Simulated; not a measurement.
Problem. Neutral berkelium: order these configurations by energy. Calculated with a radial shooting solver on a logarithmic mesh with Libxc functionals: non-relativistic Kohn-Sham, PBE, spin-polarised, spherical densities, point nucleus. Open shells are filled with parallel spins first. [Rn] 5f10 6d1; [Rn] 5f10 7p1; [Rn] 5f10 7s1; [Rn] 5f8 6d1 7s2; [Rn] 5f8 7s2 7p1; [Rn] 5f9 6d1 7s1; [Rn] 5f9 7s1 7p1; [Rn] 5f9 7s2.

Solution. From the lowest, in eV above it: [Rn] 5f10 7s1 0.000; [Rn] 5f10 7p1 1.438; [Rn] 5f10 6d1 1.736; [Rn] 5f9 7s2 3.803; [Rn] 5f9 6d1 7s1 4.194; [Rn] 5f9 7s1 7p1 5.245; [Rn] 5f8 6d1 7s2 12.010; [Rn] 5f8 7s2 7p1 15.100.

Cost: 8 timed runs behind this took 0.27 to 2.9 s of wall time each (median 0.28 s), on one thread (processor not recorded).
